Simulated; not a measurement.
The same path of FGeH$_{3}$O (6 atoms, charge 0, multiplicity 1) was run twice with different band settings. Lost on the way: Ge1–F2, Ge1–H3. Made: F2–H3.

These are results of an electronic-structure code, RKS PBE-D4/def2-SVP, not measurements.

Relaxed end points:

```xyz
6
Properties=species:S:1:pos:R:3
Ge 0.232 -0.055 0.039
F 0.161 0.047 1.797
H 1.699 0.122 -0.396
O -0.628 1.355 -0.635
H -1.584 1.321 -0.442
H -0.459 -1.398 -0.316
```

```xyz
6
Properties=species:S:1:pos:R:3
Ge 0.083 -0.249 -0.878
F 1.101 0.004 1.389
H 1.872 0.327 0.958
O -0.854 1.308 -0.826
H -1.719 1.197 -0.389
H -1.062 -1.194 -0.207
```

Common settings: movable images 5; climbing image yes; spring 5.0 eV/Å²; start path through a guess of the saddle point; force threshold 0.05 eV/Å; iteration limit 60; end points relaxed.

| run | optimiser | largest step |
| --- | --- | --- |
| 1 | quadratic models (default) | default |
| 2 | lbfgs | 0.5 Å |

Task: What does each run give, and how far can it be trusted?

Result: Run 1: converged after 9 iterations, highest image 2.213 eV above the first end. A vibrational analysis at the climbing image gives one clearly imaginary mode, 1076i cm⁻¹: a first-order saddle point.
Run 2: converged after 32 iterations, highest image 2.215 eV above the first end. Another band between the same ends (5 images) ends at a top of the same energy, where a vibrational analysis finds 1 clearly imaginary mode.
The orbitals stay closed-shell, which can raise the energy where a bond breaks towards radicals; this wasn't checked here.

Wall time of the runs: PBE-D4/def2-SVP relaxation (2 runs, 6 atoms), 13 to 24 s each; PBE-D4/def2-SVP vibrational analysis, 35 s; PBE-D4/def2-SVP path search (2 runs, 6 atoms), 73 s to 3.7 min each. They ran on one thread of Arm Neoverse V2. The times give a sense of scale, and aren't a controlled comparison. The hosts were shared, and the program was a development build.
